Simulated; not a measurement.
The astatine ion At56+, 29 electrons, occupied as [Ar] 3d10 4s1. Calculated with a radial shooting solver on a logarithmic mesh with Libxc functionals: Dirac Kohn-Sham, PBE, spin-unpolarised, spherical densities, point nucleus.

Spin-orbit splittings of the eigenvalues, e(l+1/2) - e(l-1/2), with zeta = 2 splitting/(2l+1) and mean radii in bohr:

shell,occ.,splitting (eV),zeta (eV),<r> j=l-1/2,<r> j=l+1/2
2p,6,2615,1744,0.05182,0.06106
3p,6,617.9,411.9,0.1525,0.1680
3d,10,132.4,52.96,0.1450,0.1497
4p,0,216.7,144.5,0.3133,0.3349

The run behind this took 0.13 s on one thread (processor not recorded).
